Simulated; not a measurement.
Redistribution: C2H2F2 + C2H5I → C2H2FI + C2H5F

Species: C2H2F2 (1,2-difluoroethene) `F/C=C/F`, singlet; C2H5I `CCI`, singlet; C2H2FI `F/C=C/I`, singlet; C2H5F `CCF`, singlet. The partners trade F for I; both sit on C, so the bond types are kept.

Shapes, held fixed at every level: PBE0-D4/def2-TZVP. Programs: an electronic-structure code. The zero-point and thermal change to 298 K, harmonic and unscaled (PBE0-D4/def2-TZVP), is +0.4 kJ/mol.

```
                level                    kind  ΔH(298 K) (kJ/mol)  less CCSD(T)/def2-TZVPP
 r2SCAN-D4/def2-TZVPP                meta-GGA                -8.6                     +1.6
r2SCAN0-D4/def2-TZVPP           global hybrid                -8.4                     +1.8
   wB97X-V/def2-TZVPP  range-separated hybrid               -10.2                      0.0
    B2PLYP/def2-TZVPP           double hybrid               -10.7                     -0.5
       MP2/def2-TZVPP     perturbation theory               -12.0                     -1.8
        CCSD/def2-SVP   coupled cluster or CI                -4.8                     +5.4
      CCSD/def2-TZVPP   coupled cluster or CI               -10.3                     -0.1
   CCSD(T)/def2-TZVPP   coupled cluster or CI               -10.2                      0.0
```

The highest level, CCSD(T)/def2-TZVPP, gives ΔH(298 K) = -10.2 kJ/mol; the levels span -12.0 to -4.8. The column of differences is taken from that level and isn't an error. No measured value is set beside it here. For atoms past krypton def2 sets carry core potentials with scalar relativity. Outer-core shells of I are correlated in most correlated rows, in sets that cover them unevenly.

Cost: 28 timed runs behind this (inputs of 6 to 8 atoms) took 0.6 to 87 s of wall time each (median 4.1 s), on 2 to 4 threads of Arm Neoverse V2 or Intel Xeon Platinum 8488C (where recorded). Among them: CCSD(T)/def2-SVP single point (4 runs), 0.6 to 4.1 s each; PBE0-D4/def2-TZVP vibrational analysis (4 runs), 17 to 81 s each. Each time covers all that its run computed. Some hosts were shared, and the program was a development build.
